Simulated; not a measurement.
Reactions of CH$_{7}$BOSi (`BOC[SiH3]`).

Computed with an electronic-structure code on PBE0-D4/def2-TZVP structures; ΔE is electronic, products minus reactants. CCSD(T)/CBS adds triple-zeta CCSD(T) − MP2 to the extrapolated MP2 energy (def2 sets, frozen cores). This one scheme is used for every species. Triplets are unrestricted, without spin–orbit coupling. One conformer a species, not always the lowest.

Q: Order these by ΔE at CCSD(T)/CBS, lowest first. (Best estimate.)
A. `BOC[SiH3]` + `FC1([SiH2]S)BC1` → `FBOC[SiH3]` + `S[SiH2]C1BC1`
B. `BOC[SiH3]` → `BO[SiH3]` + `[CH2]` (triplet)
C. `BOC[SiH3]` + CH₃SH → `BOCCS` + SiH₄
D. `BOC[SiH3]` + H–F → `BOCF` + SiH₄
E. `BOC[SiH3]` → `CB[SiH2]O`
F. `BOC[SiH3]` + `O=CCOCO` → `BCOCO` + `O=COC[SiH3]`
G. `BOC[SiH3]` → `CB(O)[SiH3]`
H. `BOC[SiH3]` → `BC[SiH2]O`

A: A (-276.8 kJ/mol), G (-97.3 kJ/mol), H (-76.6 kJ/mol), E (-34.0 kJ/mol), C (+3.9 kJ/mol), D (+41.6 kJ/mol), F (+92.1 kJ/mol), B (+285.9 kJ/mol).

Largest T1 diagnostic: 0.015, for `O=COC[SiH3]`.

Wall-clock times of runs on species here: PBE0-D4/def2-TZVP vibrational analysis (11 runs), 1.2 s to 3.1 min each. They ran on 2 to 4 threads of various AMD EPYC, Arm Neoverse and Intel Xeon processors (where recorded). Some shared hosts; development build.
